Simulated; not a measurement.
U10+, 82 electrons, occupied as [Hg] 6p2. Method: scalar-relativistic Kohn-Sham, r2SCAN, spin-polarised, spherical densities, finite nucleus; open shells are filled with parallel spins first (spin-orbit coupling, left out, can overturn this in heavy ions); meta-GGA in the generalised Kohn-Sham scheme; Fermi nuclear charge, rms radius 5.8571 fm; computed with a radial shooting solver on a logarithmic mesh with Libxc functionals.

Radial electron density D(r) = 4 pi r^2 rho(r):

r (bohr)   D(r) (e/bohr)  spin D(r)
0.0008425          17.57  -0.000170
0.001124           25.62  -0.000236
0.001499           36.66  -0.000307
0.001999           51.20  -0.000356
0.002645           68.72  -0.000307
0.003528           89.26  0.0000270
0.004705           109.8    0.00106
0.006275           126.0    0.00366
0.00837            132.9    0.00938
0.01116            128.5     0.0206
0.01489            118.8     0.0395
0.01986            119.2     0.0646
0.02649            141.4     0.0838
0.03533            172.9     0.0730
0.04712            178.0     0.0237
0.06234            152.3   -0.00384
0.08315            146.4     0.0752
0.1109             172.3      0.154
0.1479             151.7     0.0350
0.1973             106.9     0.0566
0.2631             120.7      0.296
0.3509             109.5     0.0440
0.4681             57.17      0.238
0.6243             39.44      0.651
0.8327             29.40    -0.0456
1.102              14.32      0.819
1.469              5.972       2.09
1.96               1.662       1.03
2.614             0.1609      0.125
3.486           0.003513    0.00310

D(r) has 4 maxima, at r = 0.00857, 0.0425, 0.118, 0.292 bohr, and minima at 0.0173, 0.0749, 0.209 bohr, inside which lie 1.85, 10.87, 30.07 electrons.

Timing: the calculation behind this took 0.27 s of wall time on one thread (processor not recorded).
